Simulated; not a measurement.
C2H6K2⁺, that is (KMe)2 ring with one electron fewer: single points at one geometry.

```yaml
crystal:
  periodic: [false, false, false]
  atoms:
    - {symbol: K, position_ang: [-0.226197, 0.302764, 1.677704]}
    - {symbol: C, position_ang: [2.219814, 0.224556, 0.300073]}
    - {symbol: K, position_ang: [0.226779, -0.311113, -1.675688]}
    - {symbol: C, position_ang: [-2.219790, -0.225569, -0.299946]}
    - {symbol: H, position_ang: [2.534751, -0.487742, 1.102587]}
    - {symbol: H, position_ang: [2.403064, 1.231368, 0.750735]}
    - {symbol: H, position_ang: [3.050982, 0.137269, -0.435798]}
    - {symbol: H, position_ang: [-2.405774, -1.223119, -0.769850]}
    - {symbol: H, position_ang: [-2.533598, 0.502808, -1.088128]}
    - {symbol: H, position_ang: [-3.050029, -0.151213, 0.438311]}
basis:
  gaussian: {orbitals: def2-TZVP, initial_orbitals: start.molden}
total_charge: 1
magnetization: {spin_polarized: true, initial_magnetization: 1}
hamiltonian: {xc: pbe, dispersion: d4}
scf: {omitted_lower_state_checks: [starts]}
output: {orbitals: {seedname: orbitals}}
```

The file start.molden holds the orbitals of an earlier run on this structure, at another level or in another basis.

```sh
$ dft run in.yaml --threads 2 --pin off --events-out ev --progress --plain --max-ram 4352MiB
```

It prints (some lines left out):

```
Functional definition: PBE
1274 factors; their error is unknown
mean field evaluation 1: about -34800.3017 eV, gradient 5.5e0 eV
mean field evaluation 2: about -34800.3699 eV, gradient 1.1e-1 eV
mean field evaluation 4: about -34800.3277 eV, gradient 1.0e-3 eV
mean field -34800.32770981 eV, -1278.8884548260 hartree, gradient 2.2e-5 eV, S^2 0.757498; 0 other end points of the search recorded, 0 dependent functions left out
reference -34800.32777463 eV, -1278.8884572083 hartree; 28, 27 occupied and 136, 137 virtual orbitals, 1274 factors
Total energy: -34800.45806741 eV, -1278.8932453796 hartree
Checks for a lower state left out: starts
```

Hardware: 2 threads of Arm Neoverse V1 on a shared host. Wall time 6 s.

As the first input, with `hamiltonian: {xc: r2scan, dispersion: d4}` (abridged; 15 s):

```
Functional definition: r2SCAN
mean field -34812.08742722 eV, -1279.3206164700 hartree, gradient 2.2e-5 eV, S^2 0.762983
Total energy: -34812.11724169 eV, -1279.3217121314 hartree
Checks for a lower state left out: starts
```

As the first input, with `hamiltonian: {xc: pbe0, dispersion: d4}` (abridged; 8 s):

```
Functional definition: PBE0
mean field -34803.10880155 eV, -1278.9906580626 hartree, gradient 1.1e-5 eV, S^2 0.773548
Total energy: -34803.21998121 eV, -1278.9947438396 hartree
Checks for a lower state left out: starts
```

Geometry: B3LYP-D4/def2-SVP, that of the neutral singlet.
